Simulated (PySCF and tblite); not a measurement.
Values are calculated unless marked as measured or tabulated.
C5H8OS, numbered as in [SH:1][C@@H:2]1[CH2:3][C@@H:4]2[O:5][C@@H:6]2[CH2:7]1.

Search: ETKDG and KDG, MMFF94s, GFN2-xTB, 90 starts; geometries at GFN2-xTB. Energies: PBE0-D3(BJ)/pcSseg-1, with GFN2-xTB thermal terms (modes under about 100 cm⁻¹ blended into free rotors). Symmetry numbers and mirror images are counted. Conformers within 3 kcal/mol (GFN2-xTB free energy) were kept, 10 at most. GIAO shieldings: PBE0/pcSseg-1. Shifts are against TMS (¹H), TMS (¹³C) at the same level; of two unlike H on one atom, a is the less shielded. Run with PySCF (density fitting) and tblite.

(1) List the conformer-averaged shifts at 298.15 K.

(2) How do the conformers differ?

H on N, O and S are left out: they exchange, and hydrogen bonds move them by several ppm. Shifts are unscaled: against experiment ¹³C can be off by 15 ppm or more and ¹H by 0.8 ppm.

## Answers

(1) ¹H: 3.23 (H4/H6, 2H), 2.60 (H2, 1H), 2.34 (H3a/H7a, 2H), 2.07 (H3b/H7b, 2H) ppm. ¹³C: 55.8 (C4/C6), 42.7 (C3/C7), 39.3 (C2) ppm.

(2) Torsions listed: H1–S1–C2–C3. The 5-ring runs over atoms 2–3–4–6–7.
```csv
conformer,shape,weight %
1,"5-ring envelope (ring torsions -16, 0, 16, -25, 25°); 59°",99.7
2,"5-ring envelope (ring torsions 16, 0, -16, 26, -26°); 61°",0.3
```

```tsv
signal	1	2	average
H2	2.60	3.14	2.60
H3a/H7a	2.35	1.45	2.34
H3b/H7b	2.07	2.40	2.07
H4/H6	3.23	3.11	3.23
C2	39.3	50.5	39.3
C3/C7	42.7	46.6	42.7
C4/C6	55.8	58.4	55.8
```

Time and hardware: the calculation behind this (15 atoms in its input) took 44 s on one thread of Arm Neoverse V1. The host was shared, so the time is rough.
